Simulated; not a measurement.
Reactions of `C[SiH](S)[GaH2]`.

Computed with an electronic-structure code on PBE0-D4/def2-TZVP structures; ΔE is electronic, products minus reactants. CBS: MP2 limit from def2 TZ/QZ plus the TZ coupled-cluster correction, frozen cores. This one scheme is used for every species. DFT in def2-TZVPP. Triplets are unrestricted, without spin–orbit coupling. For Ga, Ge outer-core shells are correlated without core-valence functions, which leaves a few kJ/mol of doubt a bond. Scalar relativity is left out up to krypton. Each species was taken in one conformer, which may not be the lowest. Close contacts that the SMILES don't draw, and that count in the energies: Ga···S 2.78 Å in `C[SiH](S)[GaH2]`; Al···S 2.52 Å in `C[SiH](S)[SiH2][AlH2]`; Ga···S 2.70 Å in `N[SiH](S)[GaH2]`.

```
                                                                                 reaction  B2PLYP (kJ/mol)  CCSD(T)/CBS(def2) (kJ/mol)
                  `C[SiH](S)[GaH2]` + `[GeH3][GeH3]` → `C[SiH]([GaH2])[GeH2][GeH3]` + H₂S               31                          29
              `C[SiH](S)[GaH2]` + `B[SiH2]N[SiH3]` → `B[SiH](C)S` + `[SiH3]N[SiH2][GaH2]`               -5                          -8
                                        `C[SiH](S)[GaH2]` + NH₃ → `C[SiH](N)S` + `[GaH3]`              -45                         -36
`C[SiH](S)[GaH2]` + `[AlH2][SiH2]C[SiH3]` → `C[SiH](S)[SiH2][AlH2]` + `[SiH3][CH2][GaH2]`              -34                         -35
                                  `C[SiH](S)[GaH2]` → `[CH2]` (triplet) + `S[SiH2][GaH2]`              467                         482
                                           `C[SiH](S)[GaH2]` + H₂ → `S[SiH2][GaH2]` + CH₄              -32                         -21
                                        `C[SiH](S)[GaH2]` + NH₃ → `N[SiH](S)[GaH2]` + CH₄              -63                         -58
                                     `C[SiH](S)[GaH2]` + CH₃SH → `CS[SiH](C)S` + `[GaH3]`              -53                         -51
                                              `C[SiH](S)[GaH2]` → `[SH][GaH2]` + `C[SiH]`              191                         205
                                                 `C[SiH](S)[GaH2]` → `S[SiH2][CH2][GaH2]`               10                          10
```

Largest T1 diagnostic: 0.013, for `[SH][GaH2]`.

Wall times of runs on species here (2 to 16 atoms): PBE0-D4/def2-TZVPP single point (23 runs), 0.05 to 8.5 s each on 2 to 4 threads, plus one NVIDIA H100 GPU for one of the runs; CCSD(T)/def2-TZVPP single point (23 runs), 0.1 s to 14 min each on 2 to 4 threads, plus one NVIDIA H100 GPU for 3 of the runs; PBE0-D4/def2-TZVP relaxation (23 runs), 0.15 s to 2.3 min each on 2 to 4 threads, plus one NVIDIA H100 GPU for 2 of the runs; PBE0-D4/def2-TZVP vibrational analysis (21 runs), 0.15 s to 5.8 min each on 2 to 4 threads, plus one NVIDIA H100 GPU for 2 of the runs. They ran on various AMD EPYC, Arm Neoverse and Intel Xeon processors (where recorded). Some hosts and some GPUs were shared, so the times are rough. The program was a development build.
